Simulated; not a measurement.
Reactions of C3H3ClFGaO2 (`[F][Ga-]1([Cl])[O]C=CC=[O+]1`).

Isolated molecules relaxed with PBE0-D4/def2-TZVP; ΔE leaves out vibrations. CCSD(T)/CBS is the MP2 limit (def2-TZVPP, def2-QZVPP) plus CCSD(T) − MP2 in def2-TZVPP, frozen cores. This one scheme is used for every species. Double bonds are as drawn, so ΔE can hold a change between cis and trans. Functionals use def2-TZVPP. def2 core potentials past Kr. For Ga, In, Li outer-core shells are correlated without core-valence functions, which leaves a few kJ/mol of doubt a bond. Scalar relativity is left out up to krypton. One conformer a species, not always the lowest.

| reaction | CCSD(T)/CBS(def2) (kcal/mol) |
| --- | --- |
| `[F][Ga-]1([Cl])[O]C=CC=[O+]1` + `[CH3][Al]([OH])[F]` → `[F][Ga]([F])[Cl]` + `[CH3][Al-]1([OH])[O]C=CC=[O+]1` | 9.7 |
| `[F][Ga-]1([Cl])[O]C=CC=[O+]1` + CH₃OH → `O[CH2][Ga]([F])[Cl]` + `O=C/C=C\O` | 43.1 |
| `[F][Ga-]1([Cl])[O]C=CC=[O+]1` + tert-butanol → `CC(C)(C)[O][Ga]([F])[Cl]` + `O=C/C=C\O` | 26.2 |
| `[F][Ga-]1([Cl])[O]C=CC=[O+]1` + `[Li][OH]` → `[Li-]1[O]C=CC=[O+]1` + `[OH][Ga]([F])[Cl]` | -8.9 |
| `[F][Ga-]1([Cl])[O]C=CC=[O+]1` + H₂S → `[F][Ga]([SH])[Cl]` + `O=C/C=C\O` | 18.5 |
| `[F][Ga-]1([Cl])[O]C=CC=[O+]1` + `[LiH]` → `[F][GaH][Cl]` + `[Li-]1[O]C=CC=[O+]1` | -33.8 |
| `[F][Ga-]1([Cl])[O]C=CC=[O+]1` + `C[C](C)(C)[In]([F])[Cl]` → `C[C](C)(C)[Ga]([F])[Cl]` + `[F][In-]1([Cl])[O]C=CC=[O+]1` | ? |
| `[F][Ga-]1([Cl])[O]C=CC=[O+]1` + `C[SiH2][Al]([CH3])[Cl]` → `C[SiH2][Ga]([F])[Cl]` + `[CH3][Al-]1([Cl])[O]C=CC=[O+]1` | -32.6 |
| `[F][Ga-]1([Cl])[O]C=CC=[O+]1` + `[OH][Ga]([Cl])[Cl]` → `[Cl][Ga-]1([Cl])[O]C=CC=[O+]1` + `[OH][Ga]([F])[Cl]` | ? |
| `[F][Ga-]1([Cl])[O]C=CC=[O+]1` + NH₃ → `[NH2][Ga]([F])[Cl]` + `O=C/C=C\O` | ? |

**Question.** Fill in the missing values. (Estimate.)

**Answer.** Computed: `[F][Ga-]1([Cl])[O]C=CC=[O+]1` + `C[C](C)(C)[In]([F])[Cl]` → `C[C](C)(C)[Ga]([F])[Cl]` + `[F][In-]1([Cl])[O]C=CC=[O+]1`: +6.1 kcal/mol; `[F][Ga-]1([Cl])[O]C=CC=[O+]1` + `[OH][Ga]([Cl])[Cl]` → `[Cl][Ga-]1([Cl])[O]C=CC=[O+]1` + `[OH][Ga]([F])[Cl]`: +1.5 kcal/mol; `[F][Ga-]1([Cl])[O]C=CC=[O+]1` + NH₃ → `[NH2][Ga]([F])[Cl]` + `O=C/C=C\O`: +29.5 kcal/mol.

Largest T1 diagnostic: 0.018, for `O=C/C=C\O`.

Wall times of runs on species here (2 to 17 atoms): PBE0-D4/def2-TZVPP single point (26 runs), 0.2 to 13 s each on 2 to 4 threads, plus one NVIDIA H100 GPU for 8 of the runs; MP2/def2-QZVPP single point (18 runs), 6.5 to 50 s each on 2 to 4 threads, plus one NVIDIA H100 GPU for 9 of the runs; CCSD(T)/def2-TZVPP single point (26 runs), 0.26 s to 17 min each on 2 to 4 threads, plus one NVIDIA H100 GPU for 12 of the runs; PBE0-D4/def2-TZVP vibrational analysis (23 runs), 1.3 s to 4.5 min each on 2 to 4 threads, plus one NVIDIA H100 GPU for 8 of the runs. They ran on various AMD EPYC, Arm Neoverse and Intel Xeon processors (where recorded). Some hosts and some GPUs were shared, so the times are rough. The program was a development build.
